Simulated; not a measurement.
`FBS` + `C[SiH2]O` → `O[SiH2]CBS` + H–F  (formal exchange of groups at a B–F bond)

Program: an electronic-structure code. Geometries: PBE0-D4/def2-TZVP. ΔE: electronic, gas phase. CBS: MP2 limit from def2 TZ/QZ plus the TZ coupled-cluster correction, frozen cores. This one scheme is used for every species. Functionals use def2-TZVPP. Each species was taken in one conformer, which may not be the lowest.

CCSD(T)/CBS gives +105.8 kJ/mol.

Question: Another level gave +105.5 kJ/mol. Which?
A. ωB97M-V/def2-TZVPP
B. HF/def2-TZVPP
C. B2PLYP/def2-TZVPP
D. PBE0-D4/def2-TZVPP

Answer: D. PBE0-D4 105.5, ωB97M-V 114.2, HF/def2-TZVPP 138.4, B2PLYP 121.2 kJ/mol.

Largest T1 diagnostic among the species: 0.014.

The D4 term adds −12.1 kJ/mol with B3LYP and −6.9 kJ/mol with PBE0; it sums over pairs of atoms, weighted by their polarisabilities, and B3LYP, whose exchange is more repulsive, gets the larger term. In def2-TZVPP, CCSD(T) changes the Hartree–Fock value by −28.6 kJ/mol (the triples alone add −3.6 kJ/mol) and MP2 changes it by −33.5 kJ/mol.

B3LYP here is the variant with VWN-RPA as its local correlation; programs differ in this.

CCSD(T)/CBS has its own doubt, a few kJ/mol and more with outer-core shells, so smaller differences from it don't rank the levels.

Wall-clock times of runs on species here (2 to 12 atoms): PBE0-D4/def2-TZVPP single point (4 runs), 0.15 to 2.6 s each; CCSD(T)/def2-TZVPP single point (4 runs), 0.25 to 56 s each. They ran on 2 to 4 threads of AMD EPYC 9R45 (where recorded). Some hosts were shared, and the program was a development build.
